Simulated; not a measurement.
Someone proposes this structure and relaxes it. FeCl2 (intended: SMILES [Cl][Fe][Cl]), positions of Fe1 and Cl2 exchanged.

```xyz
3

Fe     1.0797     0.4544    -1.3597
Cl     0.4352    -0.3487     0.4032
Cl    -1.5149    -0.1057     0.9565
```
Charge 0, spin multiplicity 5.

Level of theory: CAM-B3LYP/def2-TZVP, unrestricted.

After 17 energy evaluations the energy has fallen by 5.73 eV and the intended bonds are there. Against the start: No longer counted as bonds: Cl2–Cl3 (2.04 → 4.27 Å). Newly counted as bonds: Fe1–Cl3 (3.52 → 2.14 Å). The end point (D∞h): minimum.

Final geometry:
```xyz
3

Fe     0.0001     0.0001    -0.0001
Cl     2.0220    -0.6669     0.1685
Cl    -2.0220     0.6669    -0.1683
```

At the end point <S²> = 6.01. The multiplicity was held at 5; other spin states were not compared, and one may lie lower. Bonds are judged by distance (1.2 times the sum of covalent radii, 1.32 for bridging hydrogen, 1.5 where pieces are held stiffly; atoms across a flat four-ring of two O, N, S or halogen bridges, and doubly bridged s-block atoms, are not joined).
